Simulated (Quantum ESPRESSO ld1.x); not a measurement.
Problem. This ld1.x (Quantum ESPRESSO 7.5) run is given with its output. Can the result be used, and if not, why?

```
 &input
    atom='Hf',
    iswitch=1,
    rel=1,
    dft='PW91',
    config='[Xe] 4f14 5d3.5 6s1',
    prefix='ld1',
    max_out_wfc=37,
    file_charge='ld1.rho',
 /
```

```
     Program LD1 v.7.5 starts

     Message from routine scf:
     warning: convergence not achieved
     --------------------------- All-electron run ----------------------------

     scalar relativistic calculation

     atomic number is 72.00
     dft =PW91   lsd =0 sic =0 latt =0  beta=0.20 tr2=1.0E-14
     Exchange-correlation= PW91
                           (   1   4   2   2   0   0   0)
     mesh =2111 r(mesh) =  99.81654 a.u. xmin = -8.00 dx = 0.00800
     1 Ry =  13.60569312 eV, c = 137.03599908

     n l     nl                  e(Ry)          e(Ha)          e(eV)
     1 0     1S 1( 2.00)     -4798.7642     -2399.3821    -65290.5125
     2 0     2S 1( 2.00)      -820.4558      -410.2279    -11162.8704
     2 1     2P 1( 6.00)      -720.3544      -360.1772     -9800.9206
     3 0     3S 1( 2.00)      -186.7334       -93.3667     -2540.6371
     3 1     3P 1( 6.00)      -156.8339       -78.4169     -2133.8336
     4 0     4S 1( 2.00)       -37.4017       -18.7009      -508.8767
     4 1     4P 1( 6.00)       -27.5935       -13.7967      -375.4282
     3 2     3D 1(10.00)      -121.4553       -60.7277     -1652.4837
     5 0     5S 1( 2.00)        -4.6569        -2.3284       -63.3599
     5 1     5P 1( 6.00)        -2.3538        -1.1769       -32.0252
     4 2     4D 1(10.00)       -14.9224        -7.4612      -203.0298
     4 3     4F 1(14.00)        -0.9704        -0.4852       -13.2028
     5 2     5D 1( 3.50)         0.0050         0.0025         0.0683
     6 0     6S 1( 1.00)        -0.2074        -0.1037        -2.8223

     final scf error:  4.5E-03 reached in 201 iterations

     Etot =  -30164.585595 Ry,  -15082.292798 Ha, -410410.094790 eV

     Ekin =   33044.827069 Ry,   16522.413534 Ha,  449597.776400 eV
     Encl =  -74428.906360 Ry,  -37214.453180 Ha,-1012656.859421 eV
     Eh   =   11838.089964 Ry,    5919.044982 Ha,  161065.419212 eV
     Exc  =    -618.596267 Ry,    -309.298134 Ha,   -8416.430982 eV
```

Solution. No. The cycle did not converge: in the last iteration no bound solution was found for 5d (the eigenvalue is printed as zero or positive). The species is Hf0.5- with 72.5 electrons. In a local or semilocal functional the extra electron of a negative ion sees its own charge, the potential lacks the -1/r tail, and the highest level tends to rise to zero. The printed total energy is meaningless.

The calculation behind this lasted 2.5 s of wall time on one thread (processor not recorded).
